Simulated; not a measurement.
The nuclear charge of the einsteinium ion Es2+ is varied continuously with 97 electrons held in [Rn] 5f11. Calculated with a radial shooting solver on a logarithmic mesh with Libxc functionals: Dirac Kohn-Sham, PBE, spin-unpolarised, spherical densities, finite nucleus; open shells fill j = l - 1/2 first; Fermi nuclear charge, rms radius 5.85 fm (estimated from 0.836 A^(1/3) + 0.57 fm). By the Hellmann-Feynman theorem dE/dZ = E(electron-nucleus)/Z, the electronic potential at the nucleus (averaged over a nucleus of fixed radius).

Z,E (hartree),E(electron-nucleus)/Z (hartree),HOMO,e(HOMO) (eV),<r> HOMO (bohr)
98,-33075.3055,-885.124,5f7/2,-5.190,1.323
98.2,-33252.6708,-888.531,5f7/2,-7.426,1.282
98.4,-33430.7183,-891.945,5f7/2,-9.840,1.248
98.6,-33609.4496,-895.369,5f7/2,-12.403,1.219
98.8,-33788.8666,-898.803,5f7/2,-15.096,1.194
99,-33968.9713,-902.247,5f7/2,-17.908,1.171
99.2,-34149.7660,-905.702,5f7/2,-20.827,1.150
99.4,-34331.2527,-909.168,5f7/2,-23.848,1.131
99.6,-34513.4338,-912.646,5f7/2,-26.965,1.114
99.8,-34696.3118,-916.136,5f7/2,-30.172,1.097
100,-34879.8889,-919.638,5f7/2,-33.467,1.081

The central difference of E at Z = 99 is -902.248 hartree, to compare with the third column; the second derivative is -17.2 hartree.

Cost: 11 timed runs behind this needed 0.21 to 0.22 s of wall time each (median 0.21 s), on one thread (processor not recorded).
